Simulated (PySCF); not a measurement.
Coordinates in bohr (charge 0 multiplicity 1):
```
Ac   -1.2456    0.0000   -1.2954
S    -5.1664    0.0000    1.2715
I     3.5306    0.0000    1.9978
```

All numbers come from PySCF, PBE0, basis Ac Stuttgart RSC 1997 with ECP60, S def2-SVP, I def2-SVP with ECP28 (scalar-relativistic core potentials, no spin–orbit coupling, density fitting).

This geometry of AcSI is a stationary point at this level.

Task: What is the point group?

Result: Cs.

Task: Is it a minimum?

Result: Yes: all harmonic wavenumbers are real, though the softest, 57 cm⁻¹, leaves little margin.

Task: List the harmonic modes with their infrared intensities.

Result: 
| symmetry | ω (cm⁻¹) | IR (km/mol) | type |
| --- | --- | --- | --- |
| a' | 57 | 8.4 | bend |
| a' | 155 | 28.9 | stretch |
| a' | 426 | 82.6 | stretch |

Task: Give the atomic charges and bond orders.

Result: 
| atom | Mulliken | Löwdin | polar tensor | Mayer order to Ac1 |
| --- | --- | --- | --- | --- |
| Ac1 | 0.58 | -0.33 | 1.59 | – |
| S2 | -0.27 | 0.13 | -0.94 | 2.52 |
| I3 | -0.32 | 0.20 | -0.66 | 1.19 |

Task: Give the ideal-gas entropy at 298.15 K and 1 bar by parts.

Result: translation 183.1, rotation 126.0, vibration 33.6, spin 0.0; total 342.7 J/(mol K).

Stability towards spin polarisation was not tested. This need not be the most stable arrangement of these atoms. Spin–orbit coupling, left out here, can matter for elements this heavy.

The PySCF run behind this (3 atoms in its input) took 96 s on 4 threads (processor not recorded).
